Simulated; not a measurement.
Po2+, configuration [Xe] 4f14 5d8 6s2 6p2 6d2 (not the ground configuration).

Method: scalar-relativistic Kohn-Sham, AM05, spin-unpolarised, spherical densities, finite nucleus; Fermi nuclear charge, rms radius 5.5628 fm; computed with a radial shooting solver on a logarithmic mesh with Libxc functionals.

Energy parts (eV):
part                       energy
total                  -603269.75
kinetic                 686044.26
electron-nucleus      -1506630.61
Hartree                 227928.33
exchange-correlation    -10611.72

Orbitals (lengths in bohr, moments of r in powers of bohr; r(max) is where P^2 peaks; r(90%) holds 90 % of the orbital's charge):
orbital,occ.,eigenvalue (eV),<r^2>,r(max),r(90%)
1s,2,-93181.52,0.0003360,0.009488,0.0285
2s,2,-16852.75,0.005080,0.05529,0.102
2p,6,-14391.80,0.004361,0.04624,0.0975
3s,2,-4118.941,0.03262,0.1560,0.248
3p,6,-3417.999,0.03398,0.1566,0.256
3d,10,-2722.595,0.02816,0.1275,0.240
4s,2,-986.2182,0.1547,0.3497,0.530
4p,6,-756.4031,0.1777,0.3698,0.573
4d,10,-496.6256,0.1979,0.3749,0.616
4f,14,-211.2000,0.2182,0.3341,0.675
5s,2,-208.3156,0.7238,0.7512,1.14
5p,6,-141.8527,0.9298,0.8354,1.30
5d,8,-66.7659,1.438,0.9811,1.65
6s,2,-42.9197,3.788,1.681,2.62
6p,2,-27.7520,5.637,2.012,3.22
6d,2,-12.7647,12.32,2.881,4.83

The highest occupied level is 6d at -12.765 eV. The electron density at the nucleus is 3.478e+06 e/bohr^3 (large components only).

Cost: the run behind this took 0.18 s of wall time on one thread (processor not recorded).
